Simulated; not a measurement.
Basis sets compared for Ni(CO)4 (NiC₄O₄). Charge 0, multiplicity 1. Geometry PBE-D4/def2-SVP. The program on 4 threads of AMD EPYC 9R45 on a shared host; times are rough, and most runs start from earlier orbitals.

Cartesian coordinates in Å:
```
Ni 0.002 0.002 0.001
C 0.892 1.518 -0.454
O 1.457 2.480 -0.750
C 0.632 -0.623 1.585
O 1.028 -1.021 2.592
C 0.251 -1.254 -1.286
O 0.407 -2.055 -2.101
C -1.770 0.363 0.157
O -2.897 0.590 0.256
```

The restricted singlet is unstable towards broken spin symmetry in Hartree–Fock (as tested in another run); at PBE-D4/def2-SVP, PBE0-D4/def2-SVP, PBE0-D4/def2-TZVP this wasn't settled.

Binding counts from free atoms (Ni triplet, C triplet, O triplet) in the same basis, without a counterpoise term.

| level | functions | energy (Eh) | HOMO (eV) | LUMO (eV) | binding per atom (eV) | wall time |
| --- | --- | --- | --- | --- | --- | --- |
| PBE-D4/def2-SVP | 143 | -1960.5240 | -6.43 | -2.10 | 6.26 | 0.55 s |
| PBE0-D4/def2-SVP | 143 | -1960.4395 | -7.66 | -1.07 | 5.71 | 0.85 s |

**Question.** Estimate the rows for PBE-D4/def2-TZVP, PBE0-D4/def2-TZVP (with forces).

**Answer.** 
```json
{"level": "PBE-D4/def2-TZVP", "functions": "293", "energy (Eh)": "-1961.2688", "HOMO (eV)": "-6.67", "LUMO (eV)": "-2.32", "binding per atom (eV)": "6.07", "wall time": "1.2 s"}
{"level": "PBE0-D4/def2-TZVP (with forces)", "functions": "293", "energy (Eh)": "-1961.1807", "HOMO (eV)": "-7.84", "LUMO (eV)": "-1.24", "binding per atom (eV)": "5.58", "wall time": "3.5 s"}
```
